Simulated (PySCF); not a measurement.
Atom-mapped SMILES (the numbers label the heavy atoms): `[CH2:1]=[CH:2][BH:3][PH:4][SiH3:5]`. Hydrogens are named by the atom that carries them. Ha(C1) is cis to B3; Hb(C1) is trans to B3.

Geometry: PBE0-D3(BJ)/def2-SVP; GIAO shifts from PySCF, gas phase, non-relativistic, averaged over equivalent atoms.

At HF/pcSseg-1 (139 basis functions, 4.9 s wall time on 1 thread of an Arm Neoverse V2, shared host):
```json
{"atoms": "C1", "δ (ppm)": "152.8"}
{"atoms": "C2", "δ (ppm)": "144.7"}
{"atoms": "B3", "δ (ppm)": "78.7"}
{"atoms": "P4", "δ (ppm)": "-206.9"}
{"atoms": "Si5", "δ (ppm)": "-69.9"}
{"atoms": "H(B3)", "δ (ppm)": "7.20"}
{"atoms": "H(C2)", "δ (ppm)": "6.91"}
{"atoms": "Hb(C1)", "δ (ppm)": "6.62"}
{"atoms": "Ha(C1)", "δ (ppm)": "6.59"}
{"atoms": "H(Si5)", "δ (ppm)": "3.97"}
{"atoms": "H(P4)", "δ (ppm)": "2.25"}
```

Chemical shifts δ = σref − σ; 13C (σref 190.85), 29Si (σref 393.43), 1H (σref 31.69) against TMS; 11B (σref 115.29) against BF3·OEt2; 31P (σref 356.22) against H3PO4, all at this level.

Q: Predict the values at WP04/pcSseg-1 on the same geometry.

A: 
| atoms | δ at WP04/pcSseg-1 | change |
| --- | --- | --- |
| C1 | 147.3 | -5.5 |
| C2 | 147.1 | +2.4 |
| B3 | 77.2 | -1.5 |
| P4 | -168.9 | +38.0 |
| Si5 | -64.6 | +5.3 |
| H(B3) | 6.70 | -0.50 |
| H(C2) | 6.74 | -0.17 |
| Hb(C1) | 6.16 | -0.46 |
| Ha(C1) | 6.19 | -0.40 |
| H(Si5) | 3.65 | -0.32 |
| H(P4) | 2.26 | +0.01 |

Shifts are taken against calculated references (same method and geometry level): 13C (σ = 172.44 ppm) and 29Si (σ = 338.69 ppm) and 1H (σ = 31.56 ppm) against TMS; 11B (σ = 95.72 ppm) against BF3·OEt2; H3PO4 for 31P (σ = 299.29 ppm).

The largest change is at P4 (phosphorus bonded to B, Si, H). Cost: 139 basis functions, 9.8 s wall time on 1 thread of an Arm Neoverse V2, shared host.

A carbon bonded to boron is broadened by the quadrupolar boron nucleus and is often missing from a measured spectrum. Experimental scales use liquid or dissolved standards, which lie at an offset from isolated H3PO4.
